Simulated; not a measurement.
Gas-phase electronic energies from the program, PBE0-D4/def2-TZVP geometries. CCSD(T)/CBS adds triple-zeta CCSD(T) − MP2 to the extrapolated MP2 energy (def2 sets, frozen cores). This one scheme is used for every species. Functionals use def2-TZVPP. B3LYP here is the variant with VWN-RPA as its local correlation; programs differ in this. Each species was taken in one conformer, which may not be the lowest.

Consider the redistribution: `[CH3][Al]([CH3])[Cl]` + `N[SiH2][SiH3]` → `[CH3][Al]([SiH3])[Cl]` + `C[SiH2]N`.

```csv
level,ΔE (kJ/mol)
B97M-V,-4.4
PBE-QIDH,-9.1
BLYP,-6.2
r2SCAN,-6.2
B3LYP,-7.1
r2SCAN0,-7.3
MP2/CBS(def2),-7.1
CCSD/CBS(def2),-8.8
```

(1) What does CCSD(T)/CBS give? (An estimate is asked.)

Largest T1 diagnostic among the species: 0.011.

Results:

(1) The program gave: -8.4 kJ/mol. The listed levels differ from it by 4.0, -0.7, 2.2, 2.2, 1.3, 1.1, 1.3, -0.4 kJ/mol.

Leaving LDA and LC-ωPBE aside and taking each functional with its dispersion term where it has one, the values spread over 4.7 kJ/mol, from PBE-QIDH to B97M-V.

CCSD(T)/CBS has its own doubt, a few kJ/mol and more with outer-core shells, so smaller differences from it don't rank the levels.

Wall-clock times of runs on species here (10 atoms): PBE0-D4/def2-TZVPP single point (4 runs), 1.9 to 7.5 s each; B97M-V/def2-TZVPP single point (4 runs), 4.4 to 15 s each; PBE0-D4/def2-TZVP relaxation (4 runs), 13 to 37 s each; PBE0-D4/def2-TZVP vibrational analysis (3 runs), 76 s to 3.2 min each. They ran on 2 threads (processor not recorded). The program was a development build.
